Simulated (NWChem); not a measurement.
Molecule: BAsH₆; SMILES of its parts B.[AsH3]

```xyz
8

B      0.0000     0.0000    -1.7093
H      0.0000     1.1892    -1.9771
H      1.0298    -0.5946    -1.9771
H     -1.0298    -0.5946    -1.9771
As     0.0000     0.0000     0.3415
H      1.1482     0.6580     1.0690
H     -0.0043    -1.3234     1.0690
H     -1.1440     0.6654     1.0690
```
Atoms are numbered in this order, from 1.

All runs: NWChem. Medium grid unless said otherwise, to which SCAN and Minnesota functionals are sensitive. Coordinates come from a PBE0/def2-SVP optimisation.

Task: Order these by “orbital gap (eV)”, lowest first: MN15-L/def2-SVP; MPW1K/def2-SVP; BLYP/def2-SVP; B3LYP/def2-SVP; PW6B95/def2-SVP.

Result: BLYP/def2-SVP (6.68), MN15-L/def2-SVP (7.56), B3LYP/def2-SVP (8.54), PW6B95/def2-SVP (9.15), MPW1K/def2-SVP (10.64)
